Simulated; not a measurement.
Lr74+, 29 electrons, occupied as [Ar] 3d10 4s1. All-electron calculation, Dirac Kohn-Sham, exchange-only PBE, spin-unpolarised, spherical densities, finite nucleus; Fermi nuclear charge, rms radius 5.95 fm (estimated from 0.836 A^(1/3) + 0.57 fm). Program: a radial shooting solver on a logarithmic mesh with Libxc functionals.

Unscreened Slater integrals over Kohn-Sham orbitals (eV). Large and small components are both included.

| integral | value |
|---|---|
| F0(4s1/2,4s1/2) | 102.15 |
| F0(4s1/2,3d5/2) | 126.26 |
| G2(4s1/2,3d5/2) | 13.108 |
| F0(4s1/2,3d3/2) | 127.55 |
| G2(4s1/2,3d3/2) | 12.726 |
| F0(4s1/2,3p3/2) | 123.72 |
| G1(4s1/2,3p3/2) | 13.859 |
| F0(3d5/2,3d5/2) | 208.05 |
| F2(3d5/2,3d5/2) | 107.36 |
| F4(3d5/2,3d5/2) | 69.406 |
| F0(3d5/2,3d3/2) | 212.91 |
| F2(3d5/2,3d3/2) | 108.72 |
| G2(3d5/2,3d3/2) | 104.42 |
| G4(3d5/2,3d3/2) | 67.438 |
| F0(3d5/2,3p3/2) | 193.54 |
| F2(3d5/2,3p3/2) | 92.076 |
| G1(3d5/2,3p3/2) | 96.214 |
| G3(3d5/2,3p3/2) | 64.739 |
| F0(3d3/2,3d3/2) | 218.29 |
| F2(3d3/2,3d3/2) | 110.69 |
| F0(3d3/2,3p3/2) | 197.43 |
| F2(3d3/2,3p3/2) | 91.430 |
| G1(3d3/2,3p3/2) | 92.420 |
| G3(3d3/2,3p3/2) | 62.136 |
| F0(3p3/2,3p3/2) | 185.43 |
| F2(3p3/2,3p3/2) | 91.253 |

Cost: the calculation behind this took 0.06 s (wall time) on one thread (processor not recorded).
